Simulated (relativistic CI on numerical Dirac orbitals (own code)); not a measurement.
No+: sensitivity of the levels to the model

Base calculation: Dirac-Coulomb-Breit CI, separate exchange-only KLI orbitals for each configuration, model QED (radiative potential, 1s self-energy scaled to tabulated hydrogen-like ionisation energies), valence Slater integrals scaled by 0.85, P86 correlation energy added to each configuration.

Configuration list (outside the closed core [Rn]): 5f14.7s, 5f14.7p, 5f14.6d, 5f13.7s2, 5f14.7d, 5f13.7s.6d, 5f14.8s, 5f14.8p, 5f13.7s.7p, 5f14.9s, 5f14.6f, 5f14.8d, 5f14.9p, 5f14.5g, 5f14.7f, 5f14.10s, 5f14.9d, 5f13.7s.8p, 5f13.7s.8s, 5f13.7s.9s, 5f13.7s.8d, 5f13.7s.9p, 5f13.7s.5g, 5f13.7s.7f, 5f13.7s.7d. Double excitations out of closed p, d and f shells are left out; levels of such configurations are missing from the list, as are those of other unlisted configurations, and high levels can miss mixing partners.

Variants: (1) self-excluded LDA correlation estimate; (2) no correlation estimate; (3) configuration mixing switched off. Shifts of the energy above 5f14.7s 2S_1/2, in cm⁻¹, for the lowest level and the first level of each name with at least 55 % of one term (blank where a level changes its place among those of its configuration and J or its character, or is not in the variant):

| Level | Base | Δ(1) | Δ(2) | Δ(3) |
| --- | --- | --- | --- | --- |
| 5f14.7s 2S_1/2 | 0.0 | 0.0 | 0.0 | 0.0 |
| 5f13.7s2 2F°_7/2 | 23804.3 | +204.5 | -4589.5 | +99.5 |
| 5f14.7p 2P°_1/2 | 26600.9 | +1531.5 | -1328.8 | +1832.5 |
| 5f14.6d 2D_3/2 | 27293.3 | -336.7 | +1042.5 | -32.3 |
| 5f14.6d 2D_5/2 | 28374.2 | -342.8 | +1045.8 | -111.0 |
| 5f13.7s.6d 4P°_5/2 | 33208.2 | -54.2 | -3489.5 | +164.5 |
| 5f14.7p 2P°_3/2 | 34369.0 | +1347.9 | -1688.9 | +1276.4 |
| 5f13.7s.6d 2H°_9/2 | 37389.5 | -64.0 | -3470.0 | -74.4 |
| 5f13.7s.6d 4H°_11/2 | 37755.6 | -61.2 | -3475.7 | -11.3 |
| 5f13.7s.6d 4H°_13/2 | 38761.4 | -55.2 | -3487.7 | +118.0 |
| 5f13.7s.6d 4D°_7/2 | 39343.8 | -64.8 | -3468.5 | -96.3 |
| 5f13.7s.6d 4F°_9/2 | 40968.2 | -64.2 | -3469.6 | -84.1 |
| 5f13.7s.6d 2D°_3/2 | 41180.7 | -48.3 |  | -5.1 |
| 5f13.7s2 2F°_5/2 | 41960.7 | +177.1 | -4535.5 | +218.5 |

For a near-neutral ion this model can misplace configurations by up to about 10,000 cm⁻¹ (more where the count of f electrons changes) and terms by 10 to 25 % of their spread. Rates follow the energies as ν³ (E1, M1) or ν⁵ (E2), so they and the lifetimes can be off by large factors. The fine structure of a lone outer electron comes out too small, for d and f at times inverted, and misplaced configurations move strength between like terms.

Ionisation energy from the two ground configurations alone: base 12.33 eV; self-excluded LDA correlation estimate 12.52 eV; no correlation estimate 11.74 eV. The NIST ASD value (theoretical) is 12.93 eV. The gap of more than 2 % comes from missing correlation, or from a tabulated value that is itself an estimate.

LS names give the leading component of a level, which can be under half, so a name can repeat, a term be missing and a line seem to break the LS rules.

Time and hardware: 4 timed runs behind this took 3.8 to 4 s of wall time each, on one thread of Arm Neoverse V2. The hosts were shared, so the times are rough.
